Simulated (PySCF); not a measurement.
Structure elucidation problem

Molecular formula: C4H11FO2Si. Simulated spectra:

1H NMR (600 MHz, computed): δ 4.80 (m, 1H), 4.78 (m, 1H), 4.01 (s, 3H), 3.85 (s, 3H), 1.37 (m, 3H).

13C{1H} NMR (computed): δ 91.5, 52.6, 52.5, 18.6.

All values are calculated (PySCF 2.14.0 with density-fitted response routines): GFN2-xTB structure, shielding tensors at PBE0/pcSseg-1 (GIAO). Fast rotation and ring inversion assumed for equivalent nuclei, a single conformation, non-relativistic Hamiltonian, gas phase.

Referencing at the same level of theory: 1H and 13C vs TMS.

Task: Which of these isomers gave the spectra?
A. CC(C)(CF)O[SiH2]O
B. CO[Si@@H](F)OC(C)C
C. CO[Si](C)(CF)OC
D. CC[Si](F)(OC)OC
E. CO[SiH](OC)[C@H](C)F
F. CO[C@@H](F)[C@H](C)O[SiH3]

Result: E. 

Rings plus π bonds: 0. 4 carbon signals for 4 carbons: no two carbons are equivalent. Carbon types of the structure: 1 × CH, 3 × CH3, leaving 1 H on heteroatoms. δC 91.5: sp3 CH bonded to F and Si; the inductive effect lowers its shielding. δC 52.6, 52.5: methyl carbon bonded to O; deshielded by the electronegative neighbour. δC 18.6: methyl carbon; a saturated carbon with 1 carbon neighbour and no heteroatom attached. δH 4.80: hydrogen on an sp3 CH bonded to F and Si; its carbon carries F, an electronegative neighbour. δH 4.01, 3.85: hydrogen on a methyl carbon bonded to O; its carbon carries O, an electronegative neighbour.

The others: CC(C)(CF)O[SiH2]O would give 3 carbon signals, not 4; CC[Si](F)(OC)OC would give 3 carbon signals, not 4; CO[Si@@H](F)OC(C)C has carbons computed at 68.2, 51.4, 27.6, 27.3; CO[Si](C)(CF)OC would give 3 carbon signals, not 4; CO[C@@H](F)[C@H](C)O[SiH3] has carbons computed at 119.6, 73.8, 57.2, 21.0, with a different DEPT pattern.

Splittings by 19F in the carbon and heteronuclear signals aren't shown, as no couplings were computed. Shifts are as computed. Against solution values, carbons near 30 ppm lie about +3 ppm off and those near 130 ppm about +5 ppm. Of 1211 compounds with measured shifts, 218 miss one by over three times the rms of a fit or turn the order of signals round; such compounds aren't used in these exercises. Multiplicities follow the n + 1 count of equivalent neighbours, as no J values were calculated; m marks all less simple cases, F and P coupling included.

Cost: 6 timed runs behind this (PBE0/pcSseg-1 NMR shielding; inputs of 19 atoms) needed 37 to 48 s of wall time each (median 42 s), on one thread of Arm Neoverse V1. The hosts were shared, so the times are rough.
